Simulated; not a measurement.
A set of 12 reactions (redistribution), with CCSD(T)/CBS values in kJ/mol:

```tsv
reaction	ΔE
`[CH3][W]([CH3])(=[O])=[S]` + `[F][Na]` → `[CH3][W](=[O])([F])=[S]` + `[CH3][Na]`	65.3
`[OH][In]([SH])[Br]` + `C[SiH2]NCO` → `[CH3][In]([OH])[Br]` + `OCN[SiH2]S`	20.7
`[CH3][W]([CH3])(=[O])=[S]` + `N[Si](N)([SiH3])Cl` → `[CH3][W](=[O])(=[S])[Cl]` + `C[Si](N)(N)[SiH3]`	-30.8
`[CH3][W]([CH3])(=[O])=[S]` + `C[O][Zn][NH2]` → `[CH3][W]([NH2])(=[O])=[S]` + `C[O][Zn][CH3]`	-84.4
`[OH][In]([SH])[Br]` + `O[SiH2]OCF` → `[OH][In]([OH])[SH]` + `FCO[SiH2]Br`	112.4
`[OH][In]([SH])[Br]` + `[OH][InH][Cl]` → `[OH][InH][SH]` + `[OH][In]([Cl])[Br]`	13.6
`[CH3][W]([CH3])(=[O])=[S]` + `BCB(C)Cl` → `[CH3][W](=[O])(=[S])[Cl]` + `BCB(C)C`	-52.6
`[CH3][W]([CH3])(=[O])=[S]` + `O[SiH2]C(F)F` → `[CH3][W](=[O])([OH])=[S]` + `C[SiH2]C(F)F`	-33.5
`[CH3][W]([CH3])(=[O])=[S]` + `C[O][Ge]([OH])([F])[Cl]` → `[CH3][W](=[O])([F])=[S]` + `C[O][Ge]([CH3])([OH])[Cl]`	-88.8
`[OH][In]([SH])[Br]` + `C/C=[CH]/[AlH2]` → `[CH3][In]([SH])[Br]` + `O/C=[CH]\[AlH2]`	47.2
`[CH3][W]([CH3])(=[O])=[S]` + `OB(O)[SiH3]` → `[CH3][W](=[O])([OH])=[S]` + `CB(O)[SiH3]`	-7.1
`O=C=[N][SnH2][N]=C=O` + `FB(F)F` → `O=C=[N][SnH2][F]` + `O=C=NB(F)F`	36.8
```

Isolated molecules relaxed with PBE0-D4/def2-TZVP; ΔE leaves out vibrations. CCSD(T)/CBS adds triple-zeta CCSD(T) − MP2 to the extrapolated MP2 energy (def2 sets, frozen cores). This one scheme is used for every species. Double bonds are as drawn, so ΔE can hold a change between cis and trans. DFT in def2-TZVPP. B3LYP here is the variant with VWN-RPA as its local correlation; programs differ in this. Elements past krypton have def2 core potentials. For Br, Ge, In, Na, Sn, W outer-core shells are correlated without core-valence functions, which leaves a few kJ/mol of doubt a bond. Scalar relativity is left out up to krypton. Each species was taken in one conformer, which may not be the lowest.

**Question.** Give the mean, mean absolute and largest difference (level minus CCSD(T)/CBS, kJ/mol) for: PBE0-D4, B3LYP-D4, ωB97X-V, ωB97M-V, PBE, r2SCAN, B3LYP, HF/def2-TZVPP, MP2/def2-TZVPP, CCSD/def2-TZVPP, HF/def2-QZVPP, MP2/def2-QZVPP, MP2/CBS(def2), CCSD/CBS(def2). (Estimate.)

**Answer.** The calculation gave: 
```json
{"level": "PBE0-D4", "mean": "-3.9", "mean absolute": "5.0", "largest": "-17.9"}
{"level": "B3LYP-D4", "mean": "-3.9", "mean absolute": "5.3", "largest": "-16.5"}
{"level": "ωB97X-V", "mean": "-3.4", "mean absolute": "5.1", "largest": "-9.3"}
{"level": "ωB97M-V", "mean": "-3.2", "mean absolute": "5.3", "largest": "-15.2"}
{"level": "PBE", "mean": "-8.4", "mean absolute": "8.7", "largest": "-26.7"}
{"level": "r2SCAN", "mean": "-4.7", "mean absolute": "5.7", "largest": "-15.2"}
{"level": "B3LYP", "mean": "-4.3", "mean absolute": "6.6", "largest": "-21.7"}
{"level": "HF/def2-TZVPP", "mean": "6.1", "mean absolute": "7.1", "largest": "29.2"}
{"level": "MP2/def2-TZVPP", "mean": "0.1", "mean absolute": "4.6", "largest": "-11.5"}
{"level": "CCSD/def2-TZVPP", "mean": "2.3", "mean absolute": "3.8", "largest": "7.4"}
{"level": "HF/def2-QZVPP", "mean": "6.7", "mean absolute": "7.1", "largest": "28.9"}
{"level": "MP2/def2-QZVPP", "mean": "0.1", "mean absolute": "4.1", "largest": "-10.5"}
{"level": "MP2/CBS(def2)", "mean": "-0.3", "mean absolute": "3.8", "largest": "-10.9"}
{"level": "CCSD/CBS(def2)", "mean": "1.9", "mean absolute": "1.9", "largest": "3.9"}
```

The largest T1 diagnostic in the set is 0.023, for `[CH3][W]([CH3])(=[O])=[S]` (customary mark 0.02).

CCSD(T)/CBS is a level of theory with its own doubt, and the functionals carry their triple-zeta basis error, so these figures describe this set and don't rank the functionals.

Wall times of runs on species here (2 to 15 atoms): PBE0-D4/def2-TZVPP single point (36 runs), 0.35 to 9 s each on 2 to 4 threads, plus one NVIDIA H100 GPU for 2 of the runs; B3LYP-D4/def2-TZVPP single point (36 runs), 0.4 to 13 s each on 2 to 4 threads, plus one NVIDIA H100 GPU for 2 of the runs; B97M-V/def2-TZVPP single point (23 runs), 0.65 to 21 s each on 2 to 4 threads; wB97M-V/def2-TZVPP single point (36 runs), 1.1 to 27 s each on 2 to 4 threads, plus one NVIDIA H100 GPU for 2 of the runs; PBE0-D4/def2-TZVP relaxation (36 runs), 1.6 s to 4.1 min each on 2 to 4 threads, plus one NVIDIA H100 GPU for 6 of the runs; PBE0-D4/def2-TZVP vibrational analysis (22 runs), 3.3 s to 5 min each on 2 to 4 threads, plus one NVIDIA H100 GPU for 2 of the runs. They ran on various AMD EPYC, Arm Neoverse and Intel Xeon processors (where recorded). Some hosts and some GPUs were shared, and the program was a development build.
